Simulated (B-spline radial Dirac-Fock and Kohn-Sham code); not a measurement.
X-ray scattering factor of Cd

System: atomic cadmium in the configuration [Kr] 4d9 5s2 5p1 (an excited configuration).

Method: relativistic Hartree-Fock (Dirac-Fock) wave functions, averaged over the configuration. Computed with an atomic code on a B-spline grid. f₀ is the Fourier transform of the spherical electron density, S the Waller-Hartree incoherent function, and s = sin θ/λ. The electron scattering factor follows from the Mott-Bethe formula f_e = 0.023934 Å⁻¹·(Z − f₀)/s².

```csv
s (Å⁻¹),f₀,S,f_e (Å)
0,48.000,0.000,–
0.05,46.944,1.357,10.113
0.06,46.522,1.847,9.824
0.07,46.053,2.362,9.508
0.08,45.546,2.889,9.176
0.1,44.452,3.934,8.491
0.13,42.707,5.409,7.496
0.16,40.932,6.752,6.608
0.19,39.176,7.997,5.850
0.24,36.343,9.941,4.844
0.29,33.666,11.771,4.079
0.36,30.252,14.141,3.278
0.45,26.554,16.914,2.535
0.55,23.378,19.742,1.948
0.68,20.415,22.989,1.428
0.83,17.961,25.991,1.044
1.02,15.432,28.837,0.749
1.26,12.556,31.592,0.534
1.55,9.660,34.271,0.382
1.91,7.276,36.894,0.267
2.35,5.777,39.284,0.183
2.89,4.825,41.380,0.124
3.55,3.912,43.161,0.084
```

f₀ starts at the number of electrons, 48, and has fallen to half at s ≈ 0.53 Å⁻¹. The sum of ⟨r²⟩ over the electrons is 61.59 bohr². It fixes the forward electron scattering factor, f_e(0) = (a₀/3)Σ⟨r²⟩ = 10.864 Å.
